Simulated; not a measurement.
Consider the substitution at a C–Ga bond: `O[CH2][GaH2]` + `N=CF` → `OC/N=C\F` + `[GaH3]`.

Calculated with an electronic-structure code (gas phase, PBE0-D4/def2-TZVP geometries, no zero-point term in ΔE). CCSD(T)/CBS is the MP2 limit (def2-TZVPP, def2-QZVPP) plus CCSD(T) − MP2 in def2-TZVPP, frozen cores. This one scheme is used for every species. DFT in def2-TZVPP. B3LYP here is the variant with VWN-RPA as its local correlation; programs differ in this. For Ga outer-core shells are correlated without core-valence functions, which leaves a few kJ/mol of doubt a bond. Scalar relativity is left out up to krypton. One conformer a species, not always the lowest.

CCSD(T)/CBS gives +9.2 kJ/mol.

Problem. Another level gave +2.4 kJ/mol. Which?
A. HF/def2-TZVPP
B. MP2/def2-TZVPP
C. LDA (SPW92)/def2-TZVPP
D. B3LYP/def2-TZVPP

Solution. D. B3LYP 2.4, LDA (SPW92) -10.0, MP2/def2-TZVPP 7.3, HF/def2-TZVPP -3.7 kJ/mol.

Largest T1 diagnostic among the species: 0.013.

In def2-TZVPP, CCSD(T) changes the Hartree–Fock value by +8.5 kJ/mol (the triples alone add −0.5 kJ/mol) and MP2 changes it by +11.0 kJ/mol. Leaving LDA and LC-ωPBE aside and taking each functional with its dispersion term where it has one, the values, not all of them listed here, spread over 11.3 kJ/mol, from B97M-V to B2PLYP. LDA lies −11.4 kJ/mol from PBE without D4.

CCSD(T)/CBS has its own doubt, a few kJ/mol and more with outer-core shells, so smaller differences from it don't rank the levels.

Wall times of runs on species here (4 to 9 atoms): PBE0-D4/def2-TZVPP single point (4 runs), 0.75 to 3.4 s each; B97M-V/def2-TZVPP single point (4 runs), 2.3 to 11 s each; CCSD(T)/def2-TZVPP single point (4 runs), 2.8 s to 2.7 min each; CCSD(T)/def2-QZVPP single point (2 runs), 29 s to 5.7 min each. They ran on 2 threads of various Arm Neoverse and Intel Xeon processors (where recorded). Some hosts were shared, so the times are rough. The program was a development build.
